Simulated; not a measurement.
# Nudged elastic band run: CH₇N₃Si

Input:

```yaml
crystal:
  periodic: [false, false, false]
  atoms:
    - { symbol: "N", position_ang: [-1.984506, 0.972867, 0.153316] }
    - { symbol: C, position_ang: [-0.824464, 0.940072, 0.690114] }
    - { symbol: Si, position_ang: [0.379649, -0.476891, 0.243587] }
    - { symbol: "N", position_ang: [1.986598, 0.007596, -0.158853] }
    - { symbol: "N", position_ang: [-0.417237, -1.202667, -1.091903] }
    - { symbol: H, position_ang: [-2.535327, 1.777355, 0.485674] }
    - { symbol: H, position_ang: [-0.498229, 1.712426, 1.423648] }
    - { symbol: H, position_ang: [0.573085, -1.281749, 1.49399] }
    - { symbol: H, position_ang: [2.745747, -0.011115, 0.5122] }
    - { symbol: H, position_ang: [2.208077, 0.549391, -0.987008] }
    - { symbol: H, position_ang: [-0.161629, -2.090252, -1.507505] }
    - { symbol: H, position_ang: [-1.394663, -0.952233, -1.22336] }
basis:
  gaussian: { orbitals: def2-SVP }
hamiltonian:
  xc: b3lyp
neb:
  order_check: false
  images: 9
  f_tol: 0.05
  max_iterations: 34
  initial_path: idpp
  final_atoms:
    - { symbol: "N", position_ang: [-1.97759932, 0.98062842, 0.1435583] }
    - { symbol: C, position_ang: [-0.82418456, 0.93683048, 0.69379741] }
    - { symbol: Si, position_ang: [0.37995566, -0.48040031, 0.24668606] }
    - { symbol: "N", position_ang: [1.98546377, 0.00444202, -0.16365847] }
    - { symbol: "N", position_ang: [-0.42002346, -1.21068035, -1.08332828] }
    - { symbol: H, position_ang: [-2.52828565, 1.78562244, 0.47487915] }
    - { symbol: H, position_ang: [-0.50243324, 1.70104598, 1.43762282] }
    - { symbol: H, position_ang: [0.57847344, -1.28131078, 1.49882011] }
    - { symbol: H, position_ang: [2.19859114, 0.54854179, -0.99283695] }
    - { symbol: H, position_ang: [2.74218023, 0.00545961, 0.51038945] }
    - { symbol: H, position_ang: [-0.16058027, -2.09182053, -1.50938067] }
    - { symbol: H, position_ang: [-1.39445675, -0.95355877, -1.22264893] }
```

Run as:

```bash
$ dft run input.yaml --threads 2 --pin off --max-ram 3072MiB --backend cpu --events-out ev --progress --plain --runs-dir out
```

Output, in part (warnings, iteration lines, the closing report on the highest movable image, with atoms numbered from 0):

```
NEB end point (image 0): max|allowed force component| = 9.665e-3 eV/Å (the criterion of neb.relax_end_points is 1.000e-2)
NEB end point (image 10): max|allowed force component| = 8.029e-3 eV/Å (the criterion of neb.relax_end_points is 1.000e-2)
NEB iter   1: max|band force component| = 6.753e-1 eV/Å  barrier→ = 0.3193 eV  barrier← = 0.3193 eV  Δτ_max = 0.1490 Å  (305 SCF iters)
NEB iter   2: max|band force component| = 4.028e-1 eV/Å  barrier→ = 0.2415 eV  barrier← = 0.2415 eV  CI = image 5  Δτ_max = 0.1905 Å  (270 SCF iters)
NEB iter   3: max|band force component| = 3.427e-1 eV/Å  barrier→ = 0.2293 eV  barrier← = 0.2293 eV  CI = image 5  Δτ_max = 0.1039 Å  (267 SCF iters)
NEB iter   4: max|band force component| = 3.143e-1 eV/Å  barrier→ = 0.1949 eV  barrier← = 0.1948 eV  CI = image 5  Δτ_max = 0.1961 Å  (271 SCF iters)
NEB iter   5: max|band force component| = 3.999e-1 eV/Å  barrier→ = 0.1763 eV  barrier← = 0.1763 eV  CI = image 5  Δτ_max = 0.0801 Å  (264 SCF iters)
NEB iter   6: max|band force component| = 3.097e-1 eV/Å  barrier→ = 0.1683 eV  barrier← = 0.1683 eV  CI = image 5  Δτ_max = 0.1000 Å  (267 SCF iters)
NEB iter   7: max|band force component| = 2.599e-1 eV/Å  barrier→ = 0.1581 eV  barrier← = 0.1581 eV  CI = image 5  Δτ_max = 0.0996 Å  (273 SCF iters)
NEB iter   8: max|band force component| = 1.750e-1 eV/Å  barrier→ = 0.1457 eV  barrier← = 0.1457 eV  CI = image 5  Δτ_max = 0.0993 Å  (269 SCF iters)
NEB iter   9: max|band force component| = 1.179e-1 eV/Å  barrier→ = 0.1331 eV  barrier← = 0.1331 eV  CI = image 5  Δτ_max = 0.0997 Å  (268 SCF iters)
NEB iter  10: max|band force component| = 3.921e-1 eV/Å  barrier→ = 0.1408 eV  barrier← = 0.1407 eV  CI = image 6  Δτ_max = 0.0501 Å  (271 SCF iters)
NEB iter  11: max|band force component| = 2.808e-1 eV/Å  barrier→ = 0.1261 eV  barrier← = 0.1261 eV  CI = image 6  Δτ_max = 0.1004 Å  (264 SCF iters)
NEB iter  12: max|band force component| = 6.052e-1 eV/Å  barrier→ = 0.1659 eV  barrier← = 0.1659 eV  CI = image 5  Δτ_max = 0.0501 Å  (270 SCF iters)
NEB iter  13: max|band force component| = 4.301e-1 eV/Å  barrier→ = 0.1376 eV  barrier← = 0.1376 eV  CI = image 5  Δτ_max = 0.1007 Å  (268 SCF iters)
NEB iter  14: max|band force component| = 3.019e-1 eV/Å  barrier→ = 0.1302 eV  barrier← = 0.1302 eV  CI = image 7  Δτ_max = 0.0999 Å  (272 SCF iters)
NEB iter  15: max|band force component| = 1.636e-1 eV/Å  barrier→ = 0.1186 eV  barrier← = 0.1185 eV  CI = image 7  Δτ_max = 0.0996 Å  (269 SCF iters)
NEB iter  16: max|band force component| = 1.284e-1 eV/Å  barrier→ = 0.1193 eV  barrier← = 0.1193 eV  CI = image 7  Δτ_max = 0.1000 Å  (266 SCF iters)
NEB iter  17: max|band force component| = 8.242e-2 eV/Å  barrier→ = 0.1193 eV  barrier← = 0.1193 eV  CI = image 7  Δτ_max = 0.0348 Å  (270 SCF iters)
NEB iter  18: max|band force component| = 5.898e-2 eV/Å  barrier→ = 0.1188 eV  barrier← = 0.1188 eV  CI = image 7  Δτ_max = 0.0408 Å  (245 SCF iters)
NEB iter  19: max|band force component| = 7.615e-2 eV/Å  barrier→ = 0.1178 eV  barrier← = 0.1177 eV  CI = image 7  Δτ_max = 0.0204 Å  (257 SCF iters)
NEB iter  20: max|band force component| = 1.186e-1 eV/Å  barrier→ = 0.1182 eV  barrier← = 0.1182 eV  CI = image 7  Δτ_max = 0.0102 Å  (260 SCF iters)
NEB iter  21: max|band force component| = 6.141e-2 eV/Å  barrier→ = 0.1182 eV  barrier← = 0.1181 eV  CI = image 7  Δτ_max = 0.0102 Å  (249 SCF iters)
NEB iter  22: max|band force component| = 2.625e-2 eV/Å  barrier→ = 0.1181 eV  barrier← = 0.1181 eV  CI = image 7  Δτ_max = 0.0000 Å  (486 SCF iters)
Total energy: -13493.21575935 eV, -495.8665331258 hartree
Atom 0 at    -1.965745     0.867185    -0.296171 Å, force     0.008753     0.005467    -0.008118 eV/Å
Atom 1 at    -0.899007     1.051233     0.384454 Å, force    -0.003782    -0.003628    -0.001764 eV/Å
Atom 2 at     0.395480    -0.349718     0.392093 Å, force    -0.013314    -0.009765     0.002116 eV/Å
Atom 3 at     1.877886     0.308647    -0.225118 Å, force     0.009604     0.012141    -0.010706 eV/Å
Atom 4 at    -0.167112    -1.591500    -0.672065 Å, force    -0.012095    -0.003260     0.006085 eV/Å
Atom 5 at    -2.581761     1.692290    -0.267644 Å, force    -0.004666    -0.003805     0.006496 eV/Å
Atom 6 at    -0.709880     2.004310     0.928255 Å, force     0.002128     0.001572    -0.005100 eV/Å
Atom 7 at     0.518810    -0.880122     1.791558 Å, force     0.003470     0.001791     0.002487 eV/Å
Atom 8 at     2.466831    -0.302746    -0.783029 Å, force    -0.002858    -0.005878    -0.002943 eV/Å
Atom 9 at     2.435022     0.979371     0.295081 Å, force     0.001599    -0.001362     0.012226 eV/Å
Atom 10 at    -0.312223    -2.522808    -0.294093 Å, force     0.011811     0.000100    -0.003752 eV/Å
Atom 11 at    -0.981201    -1.311344    -1.219420 Å, force    -0.000650     0.006627     0.002971 eV/Å
Dipole moment:     0.138839     0.157325     0.193175 e Å
```

The forces met the threshold. A vibrational analysis at the climbing image gives one clearly imaginary mode, 167i cm⁻¹: a first-order saddle point.

Final band (atoms are numbered from 1 in the order of the input):

```tsv
image	path coordinate (Å)	energy (kJ/mol)	dihedral N5–Si3–N4–H9 (°)
0	0.00	0.0	-147
1	0.59	1.4	-101
2	1.19	4.5	-79
3	1.78	7.6	-63
4	2.37	9.2	-49
5	2.97	9.2	-57
6	3.55	10.4	-46
7	4.14	11.4	-29
8	4.62	9.1	8
9	5.10	2.7	35
10	5.57	0.0	50
```

Run time: 11 min on 2 threads of Intel(R) Xeon(R) Platinum 8259CL CPU @ 2.50GHz (Skylake/Cascade Lake) (shared host), peak memory 0.27 GiB.
